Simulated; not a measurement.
# CH2BF3: structure from calculated spectroscopic constants

These gas-phase data were calculated for one isomer of CH2BF3 at B3LYP-D3(BJ)/def2-SVP (harmonic, unscaled wavenumbers; equilibrium rotational constants with average atomic masses):

| Quantity | Value |
| --- | --- |
| rotational constants | 8.97, 3.274, 2.635 GHz |
| all wavenumbers above 1500 cm⁻¹ | 3050, 2661 |
| dipole moment | 1.10 D (PBE0/def2-TZVPD) |

Candidates:

(1) `FCB(F)F`, a singlet
(2) `FBC(F)F`, a singlet

Problem. Assign the data to one candidate and say why.

Solution. Candidate (2). The band at 2661 cm⁻¹ lies where the B–H stretch is expected; (1) has no mode between 2350 and 2900 cm⁻¹.

The same quantities for all candidates:

|  | rotational constants (GHz) | wavenumbers above 1500 cm⁻¹ | dipole (D) | E above the lowest, B3LYP-D3(BJ)/def2-SVP (kcal/mol) |
| --- | --- | --- | --- | --- |
| (1) | 9.233, 3.486, 2.571 | 3045, 3006 | 1.68 | 0.0 |
| (2) | 8.97, 3.274, 2.635 | 3050, 2661 | 1.10 | 51.9 |

Harmonic stretches to hydrogen usually lie a few per cent above observed fundamentals. Each candidate is one conformer. Programs: an electronic-structure code.

Run times: 6 timed runs behind this (inputs of 7 atoms) took 14 s to 2.5 min of wall time each (median 24 s), on one thread of Intel Xeon at 2.5 GHz (Skylake/Cascade Lake). The hosts were shared with other jobs. The program was a development build.
